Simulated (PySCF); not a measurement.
C9H18Ge.
SMILES with atom numbers: `[CH3:1][C:2]1=[CH:3][C@@H:4]([CH:5]([CH3:6])[CH3:7])[Ge@H:8]([CH3:9])[CH2:10]1`

Probes without a nucleus sit at each ring's centroid and 1 Å off its mean plane on both sides; NICS is minus the shielding there, NICSzz its component along the normal. Level: GIAO B97-2/pcSseg-1 (PySCF, non-relativistic, gas phase) on the PBE0-D3(BJ)/def2-SVP geometry, one conformer. Spin–orbit coupling is left out although an atom past zinc is present.

Ring bond lengths (Å): C2–C3 1.346, C3–C4 1.505, C4–Ge8 1.982, Ge8–C10 1.967, C10–C2 1.510.

Give the NICS values of each ring in ppm.

| ring | type | NICS(0) | NICS(1), two faces | NICS(1)zz, two faces | rms pucker (Å) | centre to ring atoms, mean (Å) |
| --- | --- | --- | --- | --- | --- | --- |
| C2–C3–C4–Ge8–C10 | 5-membered ring with Ge; formal bonds 1 double, 4 single | -2.7 | -3.2 / -3.1 | -0.6 / 0.1 | 0.01 | 1.40 |

What can be read from them?

- C2–C3–C4–Ge8–C10: mean NICS(1)zz -0.2 ppm, near zero. C4, Ge8, C10 have four or more neighbours, so the value isn't read as a sign of a π ring current.

At the first NICS(1) probe listed for ring C2–C3–C4–Ge8–C10, 1 Å off the ring, what do the in-plane components average?

The isotropic value is a third of the trace: (3 × -3.2 − (-0.6))/2 = -4.5 ppm.

Give the inner angles of the rings.

- C2–C3–C4–Ge8–C10: C2 119.1°, C3 122.3°, C4 101.5°, Ge8 93.9°, C10 103.3°; sum 540.0° against 540° for a flat convex ring.

How shielded are the nuclei of the rings and their hydrogens (means over atoms taken as equivalent)?

```tsv
atoms	environment	σ isotropic (ppm)
C2	fully substituted alkene carbon	38.8
C3	alkene CH carbon	48.0
C4	sp3 carbon bound to germanium	138.3
Ge8	germanium bonded to 3 C and H	1333.8
C10	sp3 carbon bound to germanium	161.5
H on C3	vinylic hydrogen	25.55
H on C4	methine hydrogen	30.02
H on Ge8	Ge–H hydrogen	27.00
H on C10	methylene hydrogen	30.24
H on C10	methylene hydrogen	29.80
```

How do the values depend on the level or the medium?

```
              level  NICS(0), C2–C3–C4–Ge8–C10  mean NICS(1)zz, C2–C3–C4–Ge8–C10
B97-2/pcSseg-1, gas                       -2.7                              -0.2
 PBE0/pcSseg-1, gas                       -2.7                              -0.2
```

The geometry is the same throughout.

Wall time of the runs with 28 atoms in the input: B97-2/pcSseg-1 NMR shielding, 3 min; PBE0/pcSseg-1 NMR shielding, 3.2 min. They ran on one thread of AMD EPYC. This isn't a like-for-like benchmark. The hosts were shared with other jobs.
